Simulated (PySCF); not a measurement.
Someone meant to run PySCF with M06L/6-31G* on C4H9 (SMILES [CH2-]CCC), charge -1, singlet, at a GFN2-xTB geometry (in this run its highest filled SCF level lies above zero, so its values depend strongly on the basis, on diffuse functions most of all).

PySCF was given this input:
```python
from pyscf import gto, scf, dft

mol = gto.Mole()
mol.atom = '''
    C     0.829510    1.915796   -0.015732
    C     0.742410    0.401183   -0.007432
    C    -0.678388   -0.249852    0.006200
    C    -0.659896   -1.778116    0.013801
    H    -1.670383   -2.200601    0.023291
    H     0.231848    2.281219    0.875870
    H     0.218913    2.272219   -0.902196
    H    -0.130482   -2.145303    0.893931
    H    -0.143316   -2.154232   -0.870177
    H     1.262612   -0.001503   -0.894548
    H     1.275493    0.007459    0.876054
    H    -1.229672    0.098869   -0.874319
    H    -1.216828    0.107805    0.891071
'''
mol.basis = '6-31g*'
mol.charge = -1
mol.spin = 1
mol.verbose = 4
mol.build()

mf = dft.RKS(mol)
mf.xc = 'm06l'
mf.kernel()
mf.analyze()
```

What the program printed (banner, timings and long lists left out):

```
Traceback (most recent call last):
  File "input.py", line 23, in <module>
  File "site-packages/pyscf/gto/mole.py", line 2604, in build
  File "site-packages/pyscf/gto/mole.py", line 2392, in nelec
RuntimeError: Electron number 34 and spin 1 are not consistent
Note mol.spin = 2S = Nalpha - Nbeta, not 2S+1
```

**Question.** What went wrong, and how is it mended?

**Answer.** spin was given the multiplicity 2S+1, but PySCF reads 2S. The program stops before any SCF cycle: `RuntimeError: Electron number 34 and spin 1 are not consistent`. Mend: spin=0.
```diff
 mol.charge = -1
-mol.spin = 1
+mol.spin = 0
 mol.build()
```
The mended run converges to -157.70889 Eh.
